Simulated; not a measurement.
A nudged elastic band was laid between two geometries of C₂H₈Sn (11 atoms, charge 0, multiplicity 1).

Level of theory: RKS BHLYP-D4/def2-SVP.

```json
{
  "movable images": "5",
  "climbing image": "yes",
  "spring": "5.0 eV/Å²",
  "optimiser": "quadratic models (default)",
  "start path": "through a guess of the saddle point",
  "force threshold": "0.03 eV/Å",
  "iteration limit": "60",
  "end points": "relaxed"
}
```

First end point:

```xyz
11
Properties=species:S:1:pos:R:3
Sn 0.313 0.076 -0.009
C 1.053 -0.134 2.003
H 0.219 -0.267 2.696
H 1.708 -1.005 2.072
H 1.616 0.752 2.299
H 1.628 0.301 -1.085
H -0.708 1.449 -0.106
C -0.787 -1.687 -0.574
H -1.625 -1.840 0.110
H -1.177 -1.586 -1.589
H -0.137 -2.564 -0.533
```

Last end point:

```xyz
11
Properties=species:S:1:pos:R:3
Sn -0.074 0.387 -1.142
C 1.419 -0.080 1.820
H 0.426 0.374 1.748
H 1.317 -1.129 2.103
H 1.994 0.459 2.574
H 1.956 -0.016 0.869
H -1.313 1.134 -0.111
C -0.795 -1.650 -0.700
H -0.884 -1.806 0.378
H -1.798 -1.763 -1.130
H -0.145 -2.416 -1.127
```

**Question.** Which bonds break or form, and what moves?

**Answer.** Bonds broken: Sn1–C2, Sn1–H6. Bonds formed: C2–H6. C2H8Sn becomes CH4 + CH4Sn.

**Question.** What energy profile does the band end with?

**Answer.** The forces met the threshold. The highest image is number 3 of 0 to 6, 257.6 kJ/mol above the first end and 231.3 kJ/mol above the last; the last end lies 26.3 kJ/mol above the first. Neighbouring images differ by up to 2.3 eV, so the band resolves the path poorly. A vibrational analysis at the climbing image gives one clearly imaginary mode, 1273i cm⁻¹: a first-order saddle point. The orbitals stay closed-shell, which can raise the energy where a bond breaks towards radicals; this wasn't checked here.

```json
{"image": "0", "path coordinate (Å)": "0.00", "energy (kJ/mol)": "0.0", "Sn1–C2 (Å)": "2.15", "Sn1–H6 (Å)": "1.71", "C2–H6 (Å)": "3.17"}
{"image": "1", "path coordinate (Å)": "0.65", "energy (kJ/mol)": "12.7", "Sn1–C2 (Å)": "2.13", "Sn1–H6 (Å)": "1.70", "C2–H6 (Å)": "2.91"}
{"image": "2", "path coordinate (Å)": "1.30", "energy (kJ/mol)": "108.0", "Sn1–C2 (Å)": "2.17", "Sn1–H6 (Å)": "1.67", "C2–H6 (Å)": "2.34"}
{"image": "3", "path coordinate (Å)": "1.94", "energy (kJ/mol)": "257.6", "Sn1–C2 (Å)": "2.49", "Sn1–H6 (Å)": "1.71", "C2–H6 (Å)": "1.77"}
{"image": "4", "path coordinate (Å)": "2.92", "energy (kJ/mol)": "33.9", "Sn1–C2 (Å)": "3.07", "Sn1–H6 (Å)": "2.33", "C2–H6 (Å)": "1.11"}
{"image": "5", "path coordinate (Å)": "3.89", "energy (kJ/mol)": "27.2", "Sn1–C2 (Å)": "3.34", "Sn1–H6 (Å)": "2.76", "C2–H6 (Å)": "1.10"}
{"image": "6", "path coordinate (Å)": "4.86", "energy (kJ/mol)": "26.3", "Sn1–C2 (Å)": "3.35", "Sn1–H6 (Å)": "2.89", "C2–H6 (Å)": "1.09"}
```

**Question.** What is the geometry of the highest image?

**Answer.** 
```xyz
11
Properties=species:S:1:pos:R:3
Sn 0.276 0.226 -0.580
C 1.116 -0.181 1.727
H 0.161 -0.503 2.144
H 1.855 -0.977 1.805
H 1.462 0.738 2.197
H 1.820 0.173 0.142
H -0.699 1.503 0.017
C -0.835 -1.633 -0.547
H -1.534 -1.629 0.291
H -1.385 -1.761 -1.479
H -0.133 -2.461 -0.433
```

The run took 5.5 min on 2 threads of Arm Neoverse N1, on a shared host, peak memory 0.2 GiB.
